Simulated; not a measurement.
Cost against result

Saddle point of C3H17NOSi3, singlet (C₃H₁₅NSi₃ (C[Si](C)(C)N([SiH3])[SiH3]) + H₂O → C₂H₁₃NOSi₃ (C[Si](C)(O)N([SiH3])[SiH3]) + CH₄; bonds formed: Si1–O9, C2–H8; bonds broken: Si1–C2, H8–O9), PBE0-D4/def2-TZVP structure:

Si1  (-0.479, -0.234, -0.082)
C2  (-0.508, -1.577, 1.681)
C3  (0.081, -1.760, -1.065)
C4  (-2.073, 0.155, -1.000)
N5  (0.893, 0.823, -0.214)
Si6  (2.461, 0.253, -0.687)
Si7  (0.722, 2.506, 0.221)
H8  (-0.909, -0.304, 1.713)
O9  (-1.094, 0.899, 1.420)
H10  (-1.112, -2.373, 1.247)
H11  (0.549, -1.837, 1.638)
H12  (-0.770, -1.524, 2.748)
H13  (-0.739, -2.481, -1.126)
H14  (0.306, -1.445, -2.090)
H15  (0.955, -2.286, -0.675)
H16  (-2.912, -0.384, -0.546)
H17  (-2.009, -0.169, -2.041)
H18  (-2.309, 1.221, -0.979)
H19  (2.552, -0.082, -2.134)
H20  (2.846, -0.959, 0.088)
H21  (3.452, 1.319, -0.388)
H22  (0.991, 2.793, 1.652)
H23  (-0.607, 3.043, -0.169)
H24  (1.733, 3.251, -0.581)
H25  (-2.020, 1.150, 1.369)
(Å)

Barriers are electronic and count from the start structure reached by relaxing down the imaginary mode.

Program: an electronic-structure code. Basis: as named in each row. Cores are frozen in the correlated methods. B3LYP uses VWN-RPA correlation. Extrapolation: Hartree–Fock as exp(−7.88 √X), correlation as X^−2.97.

Times are rough, for one single point on 4 threads of a shared host (AMD EPYC 7R13), with one NVIDIA H100 (or a share of it) where marked.

The estimate by CCSD(T) at an estimated basis limit (MP2 extrapolated from triple and quadruple zeta, plus CCSD(T) − MP2 in triple zeta) is 2.154 eV.

```csv
method,basis,time (s),barrier (eV),method less estimate
HF,STO-3G,1,4.001,1.848
PBE-D4,STO-3G,2,1.574,-0.579
SPW92,def2-SVP,3,1.261,-0.893
PBE-D4,def2-SVP,4,1.698,-0.455
B3LYP-D4,6-31G,4,2.027,-0.127
PBE0-D4,def2-SVP,6,1.924,-0.230
r2SCAN-D4,def2-TZVPP,6 (H100),1.914,-0.240
BLYP-D4,def2-TZVPP,7 (H100),2.029,-0.125
PBE0-D4,def2-TZVPP,7 (H100),2.013,-0.140
PBE-D4,def2-TZVPP,8 (H100),1.834,-0.320
BHLYP-D4,def2-TZVPP,8 (H100),2.376,0.223
CAM-B3LYP-D4,def2-TZVPP,8 (H100),2.180,0.026
wB97M-V,def2-TZVPP,8 (H100),2.061,-0.093
r2SCAN0-D4,def2-TZVPP,9 (H100),2.049,-0.105
SPW92,def2-TZVPP,10 (H100),1.416,-0.738
B97M-V,def2-TZVPP,10 (H100),2.118,-0.036
B3LYP-D4,def2-TZVPP,10 (H100),2.165,0.012
CCSD(T),def2-SVP,11 (H100),2.243,0.089
wB97X-V,def2-TZVPP,11 (H100),2.143,-0.011
B2PLYP,def2-TZVPP,11 (H100),2.198,0.045
PBE-QIDH,def2-TZVPP,11 (H100),2.093,-0.061
MP2,def2-QZVPP,13 (H100),2.056,-0.097
RPA on PBE,def2-TZVPP,13 (H100),2.130,-0.023
wB97M-V,def2-SVP,18,1.950,-0.204
CCSD(T),def2-TZVPP,57 (H100),2.150,-0.004
```

All methods are single points on the PBE0-D4 structures.

T1 diagnostic: at most 0.012.
